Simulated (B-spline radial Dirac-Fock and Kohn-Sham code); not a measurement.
## Two-hole binding energies of Po⁵⁺

System: Po⁵⁺, [Xe] 4f14 5d10 6s1.

The run's input, task.json:

```json
{"items": [{
  "Z": 84,
  "q": 5,
  "cfg": [[1, 0, 2], [2, 0, 2], [2, 1, 6], [3, 0, 2], [3, 1, 6], [3, 2, 10], [4, 0, 2], [4, 1, 6], [4, 2, 10], [4, 3, 14], [5, 0, 2], [5, 1, 6], [5, 2, 10], [6, 0, 1]],
  "A": 209,
  "rrms": 5.5628,
  "do": ["binding", "quiet", "double"]
}]}
```

Launch: `python xray_run.py task.json out`

Level of theory: relaxed Dirac-Fock hole states (ΔSCF) with Breit and QED corrections and a finite nucleus; an atomic code on a B-spline grid. U is the two-hole binding energy less the two single-hole energies, the effective repulsion of the holes after relaxation. Each two-hole energy is an average over J within one jj subconfiguration.

| holes | E(a) (eV) | E(b) (eV) | E(ab) (eV) | U (eV) |
| --- | --- | --- | --- | --- |
| 1s⁻² | 93161.2 | 93161.2 | 188041.5 | 1719.1 |
| 1s⁻¹ 3p3/2⁻¹ | 93161.2 | 3364.3 | 96655.8 | 130.4 |
| 1s⁻¹ 3d5/2⁻¹ | 93161.2 | 2746.6 | 96027.1 | 119.4 |
| 2s⁻¹ 2p1/2⁻¹ | 17000.2 | 16304.0 | 33568.5 | 264.3 |
| 2p1/2⁻¹ 2p3/2⁻¹ | 16304.0 | 13875.9 | 30474.9 | 295.0 |
| 2s⁻¹ 3d3/2⁻¹ | 17000.2 | 2861.0 | 19983.1 | 121.9 |
| 2p1/2⁻¹ 3d3/2⁻¹ | 16304.0 | 2861.0 | ? | ? |
| 2p1/2⁻¹ 3d5/2⁻¹ | 16304.0 | 2746.6 | 19170.7 | 120.1 |
| 2p3/2⁻¹ 3p1/2⁻¹ | 13875.9 | 3915.3 | 17912.8 | 121.6 |
| 4d3/2⁻¹ 4d5/2⁻¹ | 564.9 | 539.2 | 1141.1 | 37.1 |
| 4d5/2⁻² | 539.2 | 539.2 | 1114.7 | 36.3 |
| 5p1/2⁻¹ 5p3/2⁻¹ | 198.0 | 170.8 | 390.0 | 21.2 |
| 5d3/2⁻¹ 5d5/2⁻¹ | 97.08 | 93.55 | 209.2 | 18.5 |
| 5d5/2⁻² | 93.55 | 93.55 | 205.3 | 18.2 |

Question: Give the missing two-hole energy and U.

Answer: E(ab) = 19285.9 eV and U = 120.8 eV.

Values without a named source are computed, but for edge energies of neutral atoms, which are taken from tables.
